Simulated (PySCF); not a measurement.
C4H2Cl3F, SMILES C=C=C(Cl)C(F)(Cl)Cl. Heavy atoms are numbered as in [CH2:1]=[C:2]=[C:3]([Cl:4])[C:5]([F:6])([Cl:7])[Cl:8]. Hydrogens are named by the atom that carries them.

Geometry: B3LYP-D3(BJ)/def2-SVP. This is a generated structure with no PubChem entry under its InChIKey; it may be hypothetical. The values are those of a single conformer.

All values below come from HF/def2-TZVP in PySCF.

ESP charges are fitted to the potential on shells at 1.4 to 2.0 van der Waals radii. Atomic charges (e), one atom of each kind:

| atom | ESP fit | Löwdin | meta-Löwdin | IAO |
|---|---|---|---|---|
| C1 (CH2) | -0.62 | -0.14 | -0.21 | -0.27 |
| C2 | 0.29 | -0.06 | 0.04 | 0.05 |
| C3 | -0.08 | -0.49 | -0.06 | -0.08 |
| Cl4 | -0.04 | 0.40 | -0.04 | -0.01 |
| C5 | -0.09 | -0.83 | 0.42 | 0.40 |
| F6 | -0.05 | 0.15 | -0.30 | -0.31 |
| Cl7 | 0.02 | 0.34 | -0.07 | -0.06 |
| H on C1 | 0.28 | 0.14 | 0.15 | 0.18 |

Computed Mayer and Wiberg (Löwdin basis) orders of the bonds:
```
bond    Mayer  Wiberg
------  -----  ------
C1–C2    1.94    2.16
C2–C3    1.77    1.96
C3–Cl4   1.15    1.60
C3–C5    1.04    1.17
C5–F6    1.02    1.71
C5–Cl7   1.07    1.58
C5–Cl8   1.07    1.58
```
